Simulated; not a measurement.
Input file for CH5BClNSi (`Cl[SiH2]B1CN1`):

```yaml
crystal:
  periodic: [false, false, false]
  atoms:
    - {symbol: Cl, position_ang: [-2.381781, 1.619206, -1.069977]}
    - {symbol: Si, position_ang: [-0.539240, 1.706100, -0.140539]}
    - {symbol: B, position_ang: [0.179255, -0.136937, 0.017777]}
    - {symbol: C, position_ang: [0.082764, -1.664941, 0.372970]}
    - {symbol: N, position_ang: [1.240931, -0.943640, -0.141643]}
    - {symbol: H, position_ang: [-0.737997, 2.312470, 1.200699]}
    - {symbol: H, position_ang: [0.316191, 2.609757, -0.950013]}
    - {symbol: H, position_ang: [-0.398964, -2.366341, -0.305922]}
    - {symbol: H, position_ang: [0.136552, -2.008954, 1.404506]}
    - {symbol: H, position_ang: [2.185391, -1.177919, -0.384859]}
basis:
  gaussian: {orbitals: def2-SVP}
correlation: {method: ccsd_t}
```

```sh
$ dft run in.yaml --threads 4 --pin off --events-out ev --progress --plain
```

Output of the program, abridged:

```
Functional definition: HF
1015 factors; integrals over basis functions are off by at most 1.2e-3 eV
mean field evaluation 1: about -23617.5643 eV, gradient 3.2e1 eV
mean field evaluation 2: about -23617.6445 eV, gradient 3.1e1 eV
mean field evaluation 4: about -23620.4912 eV, gradient 3.7e0 eV
mean field evaluation 8: about -23620.5393 eV, gradient 1.6e-4 eV
mean field -23620.53926223 eV, -868.0388073106 hartree, gradient 9.0e-6 eV, S^2 0.000000; 0 other end points of the search recorded, 0 dependent functions left out
13 core orbitals not correlated: weight in the atoms' cores, before any rotation towards them, 1.000 or more for the frozen orbitals, at most 0.000 for the correlated occupied ones
reference -23620.53926223 eV, -868.0388073106 hartree; 14, 14 occupied and 76, 76 virtual orbitals, 1015 factors
second order -16.61436949 eV of doubles, -0.00000000 eV of singles
cycle   1  -17.51520308 eV  change   -9.0e-1 eV  update   9.9e-2
cycle   2  -17.98961407 eV  change   -4.7e-1 eV  update   3.0e-2
cycle   3  -18.09165744 eV  change   -1.0e-1 eV  update   1.7e-2
cycle   4  -18.08501225 eV  change    6.6e-3 eV  update   5.4e-3
cycle   5  -18.08482380 eV  change    1.9e-4 eV  update   2.5e-3
cycle   6  -18.08495932 eV  change   -1.4e-4 eV  update   8.4e-4
cycle   7  -18.08470468 eV  change    2.5e-4 eV  update   2.8e-4
cycle   8  -18.08476713 eV  change   -6.2e-5 eV  update   8.9e-5
cycle   9  -18.08478282 eV  change   -1.6e-5 eV  update   2.4e-5
perturbative correction -0.55630886 eV, -0.0204439735 hartree
Total energy: -23639.18035391 eV, -868.7238547942 hartree
```

It took 3.8 s on 4 threads of a server CPU on a shared host, with 0.42 GiB of host memory at the peak.

MP2 recovers 89.1 % of the CCSD(T) correlation energy and the triples give 3.0 %; T1 = 0.0139.
